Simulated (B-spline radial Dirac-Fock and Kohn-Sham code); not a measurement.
# Magnetic form factor of the 5f shell of Th

System: atomic thorium, [Rn] 5f1 6d2 7s1 (an excited configuration).

These are calculated numbers from a radial B-spline solver; the model is configuration-average Dirac-Fock orbitals. ⟨j_K⟩ is the integral of the 5f radial density with the spherical Bessel function j_K(4πsr), s = sin θ/λ.

```tsv
s (Å⁻¹)	⟨j0⟩	⟨j2⟩	⟨j4⟩	⟨j6⟩
0	1.0000	0.0000	0.0000	0.0000
0.05	0.9331	0.0261	0.0005	0.0000
0.1	0.7691	0.0845	0.0053	0.0004
0.15	0.5748	0.1420	0.0177	0.0022
0.2	0.3960	0.1807	0.0353	0.0063
0.25	0.2518	0.1974	0.0541	0.0127
0.3	0.1451	0.1958	0.0709	0.0205
0.35	0.0717	0.1815	0.0839	0.0289
0.4	0.0248	0.1598	0.0923	0.0369
0.45	-0.0025	0.1349	0.0963	0.0441
0.5	-0.0161	0.1098	0.0963	0.0500
0.6	-0.0196	0.0654	0.0878	0.0574
0.7	-0.0099	0.0333	0.0727	0.0590
0.8	0.0013	0.0130	0.0559	0.0561
0.9	0.0098	0.0021	0.0402	0.0504
1	0.0146	-0.0025	0.0270	0.0431
1.1	0.0163	-0.0033	0.0169	0.0354
1.2	0.0158	-0.0021	0.0095	0.0280
1.4	0.0116	0.0021	0.0014	0.0157
1.6	0.0066	0.0056	-0.0009	0.0074
```

Radial moments of the shell: ⟨r²⟩ = 3.841, ⟨r⁴⟩ = 40.51, ⟨r⁶⟩ = 1056 in powers of bohr.
